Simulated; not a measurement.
All-electron atom: neutral potassium in [Ar] 4s1. Method: Dirac Kohn-Sham, PBE, spin-unpolarised, spherical densities, point nucleus; computed with a radial shooting solver on a logarithmic mesh with Libxc functionals.

Spin-orbit splittings of the eigenvalues, e(l+1/2) - e(l-1/2), with zeta = 2 splitting/(2l+1) and mean radii in bohr:

[
 {"shell": "2p", "occ.": "6", "splitting (eV)": "2.892", "zeta (eV)": "1.928", "<r> j=l-1/2": "0.3489", "<r> j=l+1/2": "0.3513"},
 {"shell": "3p", "occ.": "6", "splitting (eV)": "0.2666", "zeta (eV)": "0.1777", "<r> j=l-1/2": "1.429", "<r> j=l+1/2": "1.438"},
 {"shell": "4p", "occ.": "0", "splitting (eV)": "0.007304", "zeta (eV)": "0.004870", "<r> j=l-1/2": "7.111", "<r> j=l+1/2": "7.140"}
]

Timing: the run behind this took 0.12 s (wall time) on one thread of Arm Neoverse N1. The host was shared with other jobs.
